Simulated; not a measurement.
All-electron atom: Fm IV in [Rn] 5f11. All-electron calculation, Dirac Kohn-Sham, LDA (Slater exchange, Perdew-Wang correlation), spin-unpolarised, spherical densities, point nucleus; open shells fill j = l - 1/2 first. Program: a radial shooting solver on a logarithmic mesh with Libxc functionals.

Unscreened Slater integrals over Kohn-Sham orbitals (eV). Large and small components are both included. Empty in this configuration: 7s1/2.

F0(5f7/2,5f7/2): 22.922
F2(5f7/2,5f7/2): 11.321
F4(5f7/2,5f7/2): 7.3790
F6(5f7/2,5f7/2): 5.4143
F0(5f7/2,5f5/2): 23.256
F2(5f7/2,5f5/2): 11.495
F4(5f7/2,5f5/2): 7.4973
G2(5f7/2,5f5/2): 11.475
G4(5f7/2,5f5/2): 7.4869
G6(5f7/2,5f5/2): 5.4962
F0(5f7/2,6p3/2): 17.340
F2(5f7/2,6p3/2): 7.3404
G2(5f7/2,6p3/2): 4.5044
G4(5f7/2,6p3/2): 3.3610
F0(5f7/2,6p1/2): 19.565
G4(5f7/2,6p1/2): 4.7988
F0(5f7/2,7s1/2): 10.590
G3(5f7/2,7s1/2): 0.70344
F0(5f5/2,5f5/2): 23.604
F2(5f5/2,5f5/2): 11.686
F4(5f5/2,5f5/2): 7.6301
F0(5f5/2,6p3/2): 17.467
F2(5f5/2,6p3/2): 7.2534
G2(5f5/2,6p3/2): 4.2806
G4(5f5/2,6p3/2): 3.2200
F0(5f5/2,6p1/2): 19.752
G2(5f5/2,6p1/2): 6.4138
F0(5f5/2,7s1/2): 10.623
G3(5f5/2,7s1/2): 0.66654
F0(6p3/2,6p3/2): 15.103
F2(6p3/2,6p3/2): 8.2748
F0(6p3/2,6p1/2): 16.247
G2(6p3/2,6p1/2): 8.1129
F0(6p3/2,7s1/2): 10.051
G1(6p3/2,7s1/2): 1.5071
F0(6p1/2,6p1/2): 17.845
F0(6p1/2,7s1/2): 10.304
G1(6p1/2,7s1/2): 0.81736
F0(7s1/2,7s1/2): 8.4569

Time and hardware: the calculation behind this took 0.18 s on one thread (processor not recorded).
